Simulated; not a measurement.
The gradient vanishes at this geometry of [SH2]+.

```xyz
3

S      0.4761     0.0000     0.0000
H     -0.4318     0.0000     0.9902
H     -0.4318     0.0000    -0.9902
```
Charge +1, spin multiplicity 2.

Task: Minimum or saddle, according to Hartree-Fock/def2-TZVP, unrestricted?

Result: Minimum. Modes (cm⁻¹): 1293, 2755, 2758. At this point <S²> = 0.77.
